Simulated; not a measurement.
All-electron atom: Th1.25+ in [Rn] 7s2 6d(up 0.5, down 0.25) (fractional occupations, a model configuration).

All-electron calculation, scalar-relativistic Kohn-Sham, PBEsol, spin-polarised, spherical densities, point nucleus. Program: a radial shooting solver on a logarithmic mesh with Libxc functionals.

Energy parts (hartree):
| part | energy |
|---|---|
| total | -26440.7247 |
| kinetic | 30854.9403 |
| electron-nucleus | -66690.9689 |
| Hartree | 9841.9153 |
| exchange-correlation | -446.6114 |

Orbitals (lengths in bohr, moments of r in powers of bohr; r(max) is where P^2 peaks):
[
 {"orbital": "1s up", "occ.": "1", "eigenvalue (hartree)": "-4043.811", "r(max)": "0.008439", "<r^4>": "2.194e-07", "<r^2>": "0.0002780"},
 {"orbital": "1s down", "occ.": "1", "eigenvalue (hartree)": "-4043.811", "r(max)": "0.008439", "<r^4>": "2.194e-07", "<r^2>": "0.0002780"},
 {"orbital": "2s up", "occ.": "1", "eigenvalue (hartree)": "-750.1579", "r(max)": "0.04992", "<r^4>": "0.00003040", "<r^2>": "0.004168"},
 {"orbital": "2s down", "occ.": "1", "eigenvalue (hartree)": "-750.1578", "r(max)": "0.04992", "<r^4>": "0.00003040", "<r^2>": "0.004168"},
 {"orbital": "2p up", "occ.": "3", "eigenvalue (hartree)": "-627.5753", "r(max)": "0.04244", "<r^4>": "0.00002716", "<r^2>": "0.003690"},
 {"orbital": "2p down", "occ.": "3", "eigenvalue (hartree)": "-627.5752", "r(max)": "0.04244", "<r^4>": "0.00002716", "<r^2>": "0.003690"},
 {"orbital": "3s up", "occ.": "1", "eigenvalue (hartree)": "-188.2749", "r(max)": "0.1412", "<r^4>": "0.001075", "<r^2>": "0.02671"},
 {"orbital": "3s down", "occ.": "1", "eigenvalue (hartree)": "-188.2749", "r(max)": "0.1412", "<r^4>": "0.001075", "<r^2>": "0.02671"},
 {"orbital": "3p up", "occ.": "3", "eigenvalue (hartree)": "-154.0694", "r(max)": "0.1435", "<r^4>": "0.001265", "<r^2>": "0.02844"},
 {"orbital": "3p down", "occ.": "3", "eigenvalue (hartree)": "-154.0694", "r(max)": "0.1435", "<r^4>": "0.001265", "<r^2>": "0.02844"},
 {"orbital": "3d up", "occ.": "5", "eigenvalue (hartree)": "-123.4636", "r(max)": "0.1171", "<r^4>": "0.0009746", "<r^2>": "0.02364"},
 {"orbital": "3d down", "occ.": "5", "eigenvalue (hartree)": "-123.4635", "r(max)": "0.1171", "<r^4>": "0.0009746", "<r^2>": "0.02364"},
 {"orbital": "4s up", "occ.": "1", "eigenvalue (hartree)": "-47.59045", "r(max)": "0.3148", "<r^4>": "0.02205", "<r^2>": "0.1241"},
 {"orbital": "4s down", "occ.": "1", "eigenvalue (hartree)": "-47.59032", "r(max)": "0.3148", "<r^4>": "0.02205", "<r^2>": "0.1241"},
 {"orbital": "4p up", "occ.": "3", "eigenvalue (hartree)": "-36.41204", "r(max)": "0.3356", "<r^4>": "0.03042", "<r^2>": "0.1443"},
 {"orbital": "4p down", "occ.": "3", "eigenvalue (hartree)": "-36.41191", "r(max)": "0.3356", "<r^4>": "0.03042", "<r^2>": "0.1443"},
 {"orbital": "4d up", "occ.": "5", "eigenvalue (hartree)": "-24.84775", "r(max)": "0.3391", "<r^4>": "0.03865", "<r^2>": "0.1582"},
 {"orbital": "4d down", "occ.": "5", "eigenvalue (hartree)": "-24.84760", "r(max)": "0.3391", "<r^4>": "0.03865", "<r^2>": "0.1582"},
 {"orbital": "4f up", "occ.": "7", "eigenvalue (hartree)": "-12.46341", "r(max)": "0.2961", "<r^4>": "0.04686", "<r^2>": "0.1610"},
 {"orbital": "4f down", "occ.": "7", "eigenvalue (hartree)": "-12.46325", "r(max)": "0.2961", "<r^4>": "0.04686", "<r^2>": "0.1610"},
 {"orbital": "5s up", "occ.": "1", "eigenvalue (hartree)": "-10.76464", "r(max)": "0.6594", "<r^4>": "0.4138", "<r^2>": "0.5428"},
 {"orbital": "5s down", "occ.": "1", "eigenvalue (hartree)": "-10.76417", "r(max)": "0.6594", "<r^4>": "0.4138", "<r^2>": "0.5428"},
 {"orbital": "5p up", "occ.": "3", "eigenvalue (hartree)": "-7.35605", "r(max)": "0.7325", "<r^4>": "0.6834", "<r^2>": "0.6910"},
 {"orbital": "5p down", "occ.": "3", "eigenvalue (hartree)": "-7.35562", "r(max)": "0.7325", "<r^4>": "0.6834", "<r^2>": "0.6910"},
 {"orbital": "5d up", "occ.": "5", "eigenvalue (hartree)": "-3.69467", "r(max)": "0.8343", "<r^4>": "1.455", "<r^2>": "0.9795"},
 {"orbital": "5d down", "occ.": "5", "eigenvalue (hartree)": "-3.69426", "r(max)": "0.8343", "<r^4>": "1.454", "<r^2>": "0.9793"},
 {"orbital": "6s up", "occ.": "1", "eigenvalue (hartree)": "-2.04044", "r(max)": "1.409", "<r^4>": "9.667", "<r^2>": "2.606"},
 {"orbital": "6s down", "occ.": "1", "eigenvalue (hartree)": "-2.03841", "r(max)": "1.409", "<r^4>": "9.635", "<r^2>": "2.602"},
 {"orbital": "6p up", "occ.": "3", "eigenvalue (hartree)": "-1.20220", "r(max)": "1.671", "<r^4>": "22.00", "<r^2>": "3.870"},
 {"orbital": "6p down", "occ.": "3", "eigenvalue (hartree)": "-1.19851", "r(max)": "1.670", "<r^4>": "21.91", "<r^2>": "3.862"},
 {"orbital": "6d up", "occ.": "0.5", "eigenvalue (hartree)": "-0.41947", "r(max)": "2.331", "<r^4>": "127.6", "<r^2>": "8.903"},
 {"orbital": "6d down", "occ.": "0.25", "eigenvalue (hartree)": "-0.41425", "r(max)": "2.329", "<r^4>": "129.1", "<r^2>": "8.941"},
 {"orbital": "7s up", "occ.": "1", "eigenvalue (hartree)": "-0.43215", "r(max)": "3.301", "<r^4>": "304.6", "<r^2>": "14.61"},
 {"orbital": "7s down", "occ.": "1", "eigenvalue (hartree)": "-0.42794", "r(max)": "3.308", "<r^4>": "308.9", "<r^2>": "14.71"}
]

The highest occupied level is 6d down at -11.272 eV. Summed over all electrons, <r^2> = 84.88 bohr^2, which gives a Langevin (diamagnetic) susceptibility term of -67.2 x 10^-6 cm^3/mol. The density falls to 0.001 e/bohr^3 at r = 5.01 bohr. Spin moment in Bohr magnetons: 0.25.

Time and hardware: the run behind this took 0.39 s of wall time on one thread (processor not recorded).
